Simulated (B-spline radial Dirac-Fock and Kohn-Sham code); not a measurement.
# Magnetic form factor of the 6d shell of Pa

System: the Pa atom in the configuration [Rn] 5f2 6d1 7s2.

The run's input, task.json:

```json
{"items": [{
  "Z": 91,
  "q": 0,
  "cfg": [[1, 0, 2], [2, 0, 2], [2, 1, 6], [3, 0, 2], [3, 1, 6], [3, 2, 10], [4, 0, 2], [4, 1, 6], [4, 2, 10], [4, 3, 14], [5, 0, 2], [5, 1, 6], [5, 2, 10], [5, 3, 2], [6, 0, 2], [6, 1, 6], [6, 2, 1], [7, 0, 2]],
  "A": 231,
  "rrms": 5.6995,
  "do": ["scatter"],
  "s": [0.0, 0.05, 0.1, 0.15, 0.2, 0.25, 0.3, 0.35, 0.4, 0.45, 0.5, 0.6, 0.7, 0.8, 0.9, 1.0, 1.1, 1.2, 1.4, 1.6, 1.8, 2.0, 2.5, 3.0, 3.5, 4.0, 5.0, 6.0],
  "pz": [0, 0.1, 0.2, 0.3, 0.4, 0.5, 0.6, 0.8, 1.0, 1.2, 1.4, 1.6, 1.8, 2.0, 2.5, 3.0, 4.0, 5.0, 7.0, 10.0, 15.0, 20.0, 30.0, 40.0, 60.0, 100.0],
  "hv_scatter": [1000, 2000, 5000, 8047.8, 10000, 17479.3, 20000, 30000, 50000, 100000, 200000, 500000, 1000000]
}]}
```

Launch: `python xray_run.py task.json out`

Level of theory: relativistic Hartree-Fock (Dirac-Fock) wave functions, averaged over the configuration; an atomic code on a B-spline grid. ⟨j_K⟩ is the integral of the 6d radial density with the spherical Bessel function j_K(4πsr), s = sin θ/λ.

| s (Å⁻¹) | ⟨j0⟩ | ⟨j2⟩ | ⟨j4⟩ |
| --- | --- | --- | --- |
| 0 | 1.0000 | 0.0000 | 0.0000 |
| 0.05 | 0.7914 | 0.0788 | 0.0033 |
| 0.1 | 0.4009 | 0.1917 | 0.0307 |
| 0.15 | 0.1208 | 0.2154 | 0.0743 |
| 0.2 | -0.0038 | 0.1699 | 0.1035 |
| 0.25 | -0.0343 | 0.1070 | 0.1084 |
| 0.3 | -0.0259 | 0.0548 | 0.0957 |
| 0.35 | -0.0086 | 0.0205 | 0.0750 |
| 0.4 | 0.0055 | 0.0022 | 0.0532 |
| 0.45 | 0.0135 | -0.0051 | 0.0343 |
| 0.5 | 0.0160 | -0.0058 | 0.0197 |
| 0.6 | 0.0118 | 0.0002 | 0.0031 |
| 0.7 | 0.0046 | 0.0059 | -0.0016 |
| 0.8 | -0.0003 | 0.0079 | -0.0007 |
| 0.9 | -0.0020 | 0.0070 | 0.0017 |
| 1 | -0.0017 | 0.0048 | 0.0037 |
| 1.1 | -0.0005 | 0.0025 | 0.0046 |
| 1.2 | 0.0008 | 0.0008 | 0.0046 |
| 1.4 | 0.0022 | -0.0006 | 0.0030 |
| 1.6 | 0.0021 | -0.0003 | 0.0012 |

Radial moments of the shell: ⟨r²⟩ = 12.88, ⟨r⁴⟩ = 313.4, ⟨r⁶⟩ = 13280 in powers of bohr.

Values without a named source are computed, but for edge energies of neutral atoms, which are taken from tables.
